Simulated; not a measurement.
Input (SVWN5/def2-TZVPD):

Input:
```yaml
crystal:
  periodic: [false, false, false]
  atoms:
    - {symbol: Se, position_ang: [-0.00864249, -0.00762434, 0.27906957]}
    - {symbol: Cl, position_ang: [1.43397138, 1.69849167, -0.18873320]}
    - {symbol: Cl, position_ang: [-1.41668640, -1.68324300, -0.36940595]}
basis:
  gaussian:
    orbitals: def2-TZVPD
hamiltonian:
  xc: {name: SVWN5}
magnetization: {spin_polarized: true, initial_magnetization: 2}
output: {forces: true}
```

End of the output:

```
983 factors; their error is unknown
mean field: 0.60 GiB planned
mean field evaluation 1: about -90221.1616 eV, gradient 1.6e1 eV
mean field evaluation 2: about -90214.0101 eV, gradient 4.0e1 eV
mean field evaluation 4: about -90222.0538 eV, gradient 1.5e0 eV
mean field evaluation 8: about -90222.0495 eV, gradient 3.6e-2 eV
mean field evaluation 16: about -90222.0495 eV, gradient 3.7e-5 eV
mean field -90222.04948172 eV, -3315.5991637516 hartree, gradient 3.7e-5 eV, S^2 2.001656; 3 other end points of the search recorded, 0 dependent functions left out
the calculation of the forces begins
reference -90222.04954319 eV, -3315.5991660106 hartree; 35, 33 occupied and 114, 116 virtual orbitals, 983 factors
Total energy: -90222.04954319 eV, -3315.5991660106 hartree
Atom 0 at    -0.008642    -0.007624     0.279070 Å, force     0.009306     0.008210    -0.300492 eV/Å
Atom 1 at     1.433971     1.698492    -0.188733 Å, force    -0.269533    -0.318332     0.133458 eV/Å
Atom 2 at    -1.416686    -1.683243    -0.369406 Å, force     0.260227     0.310122     0.167034 eV/Å
Dipole moment:    -0.003643    -0.003214     0.117648 e Å
```
